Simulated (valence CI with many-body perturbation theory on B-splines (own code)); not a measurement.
Which ion has this spectrum?

A relativistic CI+MBPT calculation for an atom or ion with 51 electrons gives these levels (cm⁻¹):

| J | Parity | E | g |
| --- | --- | --- | --- |
| 5/2 | odd | 0 | 0.79 |
| 7/2 | odd | 377238 | 0.99 |
| 5/2 | odd | 392083 | 0.91 |
| 3/2 | odd | 401351 | 0.82 |
| 1/2 | odd | 424861 | 0.04 |
| 15/2 | odd | 425638 | 0.98 |
| 9/2 | odd | 443325 | 1.00 |
| 11/2 | odd | 456378 | 0.99 |
| 13/2 | odd | 463509 | 0.98 |
| 7/2 | odd | 490473 | 1.02 |
| 9/2 | odd | 517930 | 1.03 |
| 5/2 | odd | 535770 | 1.18 |
| 11/2 | odd | 552777 | 1.05 |
| 3/2 | odd | 559047 | 1.42 |

The energies are calculated, and their last digits are not significant.

(1) Which is it?
A. Fl63+
B. Nh62+
C. Ts66+
D. Lv65+

Results:

(1) D. Lv65+, ground level (4f5/2^5) J=5/2.

Cost: the calculation behind this took 4.2 min on one thread of Intel Xeon at 2.3 GHz. The host was shared, so the time is rough.
